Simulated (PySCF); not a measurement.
C₂H₉AlO, neutral, multiplicity 1. Atoms are numbered in the order given.

```xyz
13

Al    -1.5450     0.0266     0.0000
H     -1.8757    -0.7118     1.3843
H     -1.8757    -0.7118    -1.3843
H     -1.6096     1.6335     0.0000
C      1.1595     0.0486    -1.1929
O      0.4415    -0.2261     0.0000
C      1.1595     0.0486     1.1929
H      1.4009     1.1222    -1.2603
H      0.5141    -0.2408    -2.0311
H      2.0853    -0.5470    -1.2113
H      2.0853    -0.5470     1.2113
H      1.4009     1.1222     1.2603
H      0.5141    -0.2408     2.0311
```
Charge 0, spin multiplicity 1.

Coordinates come from a PBE0-D3(BJ)/def2-SVP optimisation.

The numbers are results of B3LYP/pcSseg-1 (PySCF), not measurements.

GIAO shieldings, no solvent; atoms alike by connectivity are averaged. δ = σ(ref) − σ: ¹H against TMS (σ = 31.68 ppm); ¹³C against TMS (σ = 181.3 ppm); ¹⁷O against H2O (σ = 333.8 ppm), references at their B3LYP-D3(BJ)/def2-TZVP geometries, non-relativistic.

```csv
nucleus,atoms,count,δ (ppm)
¹H,"H2, H3, H4",3,4.35
¹H,"H8, H9, H10, H11, H12, H13",6,3.88
¹³C,"C5, C7",2,65.5
¹⁷O,O6,1,5.5
```
